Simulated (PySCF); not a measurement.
Simulated characterisation data

PySCF 2.14.0 with density-fitted response routines calculation with J couplings at B3LYP/pcJ-1 (spin–dipole term left out of most H,H and C,H couplings), coordinates at the PBE0-D3(BJ)/def2-SVP level and shielding tensors at PBE0/pcSseg-1 (GIAO); non-relativistic Hamiltonian, averaged over atoms made equivalent by symmetry, fast rotation or ring inversion, one computed conformer, no solvent model.

Referencing at the same level of theory: 1H and 13C vs TMS. Multiplet labels drop J under 1 Hz and among equivalent protons, and merge close values. Unscaled 3J(H,H) run several per cent high. Where no couplings were computed, multiplicities follow the n + 1 count of equivalent neighbours, and m marks all less simple cases (inequivalent or close neighbours, rings, F or P nearby). One-bond C–F couplings are unscaled and too large by tens of Hz. Shifts are as computed. Against solution values, carbons near 30 ppm lie about +2 ppm off and those near 130 ppm about +5 ppm. Of 1211 compounds with measured shifts, 218 miss one by over three times the rms of a fit or turn the order of signals round; such compounds aren't used in these exercises. OH and NH positions are gas-phase values without hydrogen bonding to other molecules.

**1.** `InChI=1S/C6H8O3S/c1-5-3-2-4-6(5)10(7,8)9/h2-5H,1H3,(H,7,8,9)/t5-/m1/s1`. 1H NMR (600 MHz, computed): δ 7.31 (d, 1H), 7.02 (m, 1H), 6.61 (m, 1H), 4.13 (br s, 1H), 3.45 (m, 1H), 1.40 (d, 3H). 13C{1H} NMR (computed): δ 158.8, 156.0, 147.8, 136.2, 51.8, 14.6.

**2.** `O[C@H]1CC=C1F`, C₄H₅FO. 1H NMR (600 MHz, computed): δ 5.04 (dq, J = 9.3, 1.3 Hz, 1H), 4.78 (ddt, J = 5.9, 4.7, 1.2 Hz, 1H), 2.37 (m, 1H), 2.10 (ddt, J = 12.7, 11.8, 1.4 Hz, 1H), 0.76 (br s, 1H). 13C{1H} NMR (computed): δ 164.6 (C, d, J = 425.3 Hz), 110.7 (CH, d, J = 8.3 Hz), 74.4 (CH, d, J = 20.5 Hz), 30.6 (CH2, d, J = 21.9 Hz).

Wall time of the runs: B3LYP/pcJ-1 indirect spin-spin coupling (11 atoms), 19 s; PBE0/pcSseg-1 NMR shielding (2 runs, 11 to 18 atoms), 8.6 to 38 s each. They ran on one thread (processor not recorded). The times give a sense of scale, and aren't a controlled comparison.
